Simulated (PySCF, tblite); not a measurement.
Isomers of CH9FNSi4 (doublet state), one GFN2-xTB conformer each. Single-point energies are computed at B3LYP/pcH-1 (PySCF, gas phase, no added dispersion term), electronic only. GFN2-xTB treats the open shell by occupation alone, and not every SCF solution was tested for stability.

Question: Rank them by B3LYP/pcH-1 energy, lowest first (kJ/mol).
A. `[F:1][SiH:2][Si@@H:3]1[CH2:4][SiH2:5][N:6]1[SiH3:7]` (doublet state) with F1–Si2–Si3–C4 -112°
B. `[F:1][SiH2:2][Si@@H:3]1[CH:4][SiH2:5][N:6]1[SiH3:7]` (doublet state) with F1–Si2–Si3–C4 -90°
C. `[F:1][SiH2:2][Si:3]1[CH2:4][SiH2:5][N:6]1[SiH3:7]` (doublet state) with F1–Si2–Si3–C4 76°
D. `[F:1][SiH2:2][Si@H:3]1[CH2:4][SiH2:5][N:6]1[SiH2:7]` (doublet state) with F1–Si2–Si3–C4 106°, Si5–N6–Si7–H 33° and 156°
E. `[F:1][SiH2:2][Si@H:3]1[CH2:4][SiH:5][N:6]1[SiH3:7]` (doublet state) with F1–Si2–Si3–C4 89°

Answer: C (0.0), E (6.4), D (10.1), A (19.5), B (57.7).

Neighbours under 21 kJ/mol apart (F[SiH2][Si]1C[SiH2]N1[SiH3] and F[SiH2][Si@H]1C[SiH]N1[SiH3]; F[SiH2][Si@H]1C[SiH]N1[SiH3] and F[SiH2][Si@H]1C[SiH2]N1[SiH2]; F[SiH2][Si@H]1C[SiH2]N1[SiH2] and F[SiH][Si@@H]1C[SiH2]N1[SiH3]) can change places with a better method, another conformer or zero-point energy. GFN2-xTB itself gives, in the same order: 0.0, 48.5, 55.0, 17.7, 91.4. Both levels put the same isomer lowest; measured from each level's own lowest isomer, the values differ by up to 44.9 kJ/mol (F[SiH2][Si@H]1C[SiH2]N1[SiH2]: 55.0 against 10.1).

Question: What happens when harmonic zero-point energies from GFN2-xTB frequencies are added?

Answer: 
| SMILES | ZPE (kJ/mol) | electronic (kJ/mol) | with ZPE (kJ/mol) |
| --- | --- | --- | --- |
| F[SiH2][Si]1C[SiH2]N1[SiH3] | 240.6 | 0.0 | 0.0 |
| F[SiH2][Si@H]1C[SiH]N1[SiH3] | 238.8 | 6.4 | 4.7 |
| F[SiH2][Si@H]1C[SiH2]N1[SiH2] | 239.7 | 10.1 | 9.2 |
| F[SiH][Si@@H]1C[SiH2]N1[SiH3] | 239.8 | 19.5 | 18.8 |
| F[SiH2][Si@@H]1[CH][SiH2]N1[SiH3] | 227.3 | 57.7 | 44.5 |

The zero-point energies span 13.3 kJ/mol. The order is unchanged.

Question: As an exercise, what shares would exp(−E/RT) give at 500 K from these electronic energies alone (no entropy, no degeneracies)?

Answer: RT = 4.157 kJ/mol: F[SiH2][Si]1C[SiH2]N1[SiH3] 76.4 %, F[SiH2][Si@H]1C[SiH]N1[SiH3] 16.2 %, F[SiH2][Si@H]1C[SiH2]N1[SiH2] 6.7 %, F[SiH][Si@@H]1C[SiH2]N1[SiH3] 0.7 %, F[SiH2][Si@@H]1[CH][SiH2]N1[SiH3] under 0.1 %.

Wall-clock times with 16 atoms in the input: PySCF (5 runs), 1.9 to 3.5 min each. They ran on one thread of various Arm Neoverse processors. The hosts were shared with other jobs, which can slow a run.
